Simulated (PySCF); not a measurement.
Indirect couplings

Cartesian coordinates in Å; atom numbers follow the order of the lines, from 1:
```xyz
14

Ge    0.007   -0.005    0.524
H     0.024    0.000    2.073
C     1.848   -0.014   -0.138
H     2.406    0.850    0.252
H     1.854    0.038   -1.237
H     2.372   -0.932    0.168
C    -0.915    1.601   -0.108
H    -1.959    1.613    0.240
H    -0.918    1.635   -1.208
H    -0.418    2.510    0.263
C    -0.938   -1.599   -0.102
H    -1.980   -1.597    0.254
H    -0.452   -2.515    0.264
H    -0.950   -1.629   -1.202
```

Indirect spin–spin couplings were computed at PBE/pcJ-1 (pcSseg-1 on Ge) (without the spin–dipole term) (PySCF) on a PBE0-D3(BJ)/def2-SVP structure, for the isolated molecule, without vibrational or relativistic corrections. Couplings are averaged over pairs made equivalent by symmetry, fast rotation or ring inversion, so a value needn't be that of the named pair in this geometry, while other rotamers aren't included; one pair stands for each set, and the list holds those of at least 0.8 Hz over up to four bonds.

Isotopes: ¹³C, ¹H.

```csv
pair,bonds,J (Hz)
"C3, H4",1,122.8
"H2, C3",2,8.0
"C3, C7",2,2.6
"H4, H5",2,?
"H2, H4",3,2.6
"C3, H8",3,?
```

**Question.** Estimate the withheld couplings, with signs.

**Answer.** 
- ²J(H4,H5) = -11.8 Hz
- ³J(C3,H8) = 2.1 Hz (mean over equivalent pairs that range from -0.1 to 6.1 Hz in this conformer)

Relativistic effects of the heavier atoms present are left out.

Time and hardware: the PBE/pcJ-1 Ge:pcSseg-1 indirect spin-spin coupling run behind this (14 atoms in its input) took 28 s (wall time) on one thread of Arm Neoverse V1, with a peak memory of 0.77 GiB. The host was shared with other jobs, which can slow a run.
